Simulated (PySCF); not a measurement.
Cost against size for one kind of job: PBE0-D3(BJ)/def2-SVP geometry optimisation, gas phase (PySCF 2.14.0); work: geometry optimisation from a GFN2-xTB start. Hardware: one thread, Arm Neoverse V1 (shared host). The host was shared with other jobs, so the times are rough.

```csv
species (SMILES),atoms,electrons,basis functions,SCF cycles,gradient evaluations,wall time
N#CCC[S-],9,46,94,28,4,12 s
C[C]([AlH3-])=S,10,48,94,68,10,26 s
C#C[C+](C)CCF,15,52,138,30,4,32 s
COC(OC)OC,17,58,148,50,8,73 s
CC(C)O[SiH2][AsH2],17,84,161,144,24,?
```

**Question.** Estimate the withheld figures.

**Answer.** `CC(C)O[SiH2][AsH2]`: 5.1 min.

**Question.** Which species took longest, and how many times the shortest run?

**Answer.** `CC(C)O[SiH2][AsH2]`, at 5.1 min: about 26 times the shortest (12 s).

***

Cost against size for one kind of job: GIAO PBE0/pcSseg-1 NMR shielding, non-relativistic, gas phase in PySCF 2.14.0, density-fitted response routines; work: shieldings, ring-centre shieldings, charges and field gradients. Hardware: Arm Neoverse V1, one thread, no GPU, on a shared host. Times come from a shared host and carry two figures at best.

```
         species (SMILES)  atoms  electrons  basis functions  SCF cycles  wall time
             C#C[P-]C1CC1     12         52              139          14       15 s
    C=C[C@@H]1C[P@]1(P)=S     15         78              180          14       26 s
O=[C]1O[C@@H](CCF)[GeH2]1     15         88              195          13       39 s
           Cc1ccccc1P=C=O     17         78              212          15          ?
           Cc1oc2ccccc2p1     17         78              212          14          ?
         Cc1cccc(P=C=O)c1     17         78              212          15       43 s
```

Q: Estimate the withheld figures.

A: `Cc1ccccc1P=C=O`: 42 s; `Cc1oc2ccccc2p1`: 36 s.
